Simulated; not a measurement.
Two structures of CH5GaO2, singlet, reached by relaxing down either side of one saddle point (PBE0-D4/def2-TZVP). Energies are electronic, without zero-point energy. Computed with an electronic-structure code (basis: def2-TZVPP and def2-QZVPP); correlated methods freeze the cores. Filled d shells of the heavier atoms are correlated. The def2 sets are not built for correlating such inner shells, so the correlated values are less sure here. Extrapolation: Hartree–Fock as exp(−7.88 √X), correlation as X^−2.97. First:

Ga1  (-0.688, -0.650, 0.865)
O2  (0.129, 0.614, -0.088)
C3  (0.911, 0.355, -1.225)
O4  (-1.597, -0.001, 2.246)
H5  (-1.535, 0.956, 2.309)
H6  (-0.620, -2.159, 0.532)
H7  (0.497, 0.882, -2.092)
H8  (1.933, 0.715, -1.067)
H9  (0.969, -0.713, -1.480)
(Å)

Second:

Ga1  (-0.779, -1.099, 1.400)
O2  (-0.515, 0.207, -0.302)
C3  (0.666, 0.514, -1.030)
O4  (-1.000, 0.332, 2.238)
H5  (-0.661, 0.838, 0.451)
H6  (-0.617, -2.547, 0.933)
H7  (0.528, 1.436, -1.598)
H8  (1.529, 0.623, -0.366)
H9  (0.849, -0.304, -1.726)
(Å)

Question: Which bonds change from the first to the second?

Answer: CH₅GaO₂ ([CH3][O][GaH][OH]) → CH₄O ([CH3][OH]) + GaHO ([O][GaH]) (still joined by a long Ga–O bond); bonds formed: O2–H5; bonds broken: O4–H5; bonds weakened to dative contacts: Ga1–O2.

Question: Give the saddle point's structure and its height above each. (An estimate is asked for; the value comes from the calculation.)

Answer: The calculation gives: 2.018 eV above the first and 0.106 eV above the second (CCSD(T) at an estimated basis limit (MP2 extrapolated from triple and quadruple zeta, plus CCSD(T) − MP2 in triple zeta)).
```csv
atom,x (Å),y (Å),z (Å)
Ga1,-0.7600,-1.0907,1.2909
O2,-0.5146,0.1851,-0.2964
C3,0.6561,0.5171,-1.0186
O4,-0.9403,0.4248,2.0380
H5,-0.6690,0.7419,0.6334
H6,-0.6602,-2.5907,1.0112
H7,0.5027,1.4543,-1.5589
H8,1.5214,0.6299,-0.3562
H9,0.8638,-0.2717,-1.7436
```

No T1 diagnostic of these runs exceeds 0.021.

Labels in which every atom is bracketed show which atoms are joined, not bond orders.

For scale, one of the runs: CCSD(T)/def2-TZVPP, 211 basis functions (an equivalent command: `dft run in.yaml --threads 4`). The run took 29 s on 4 CPU threads (shared host), with 3.4 GiB of host memory at its peak.
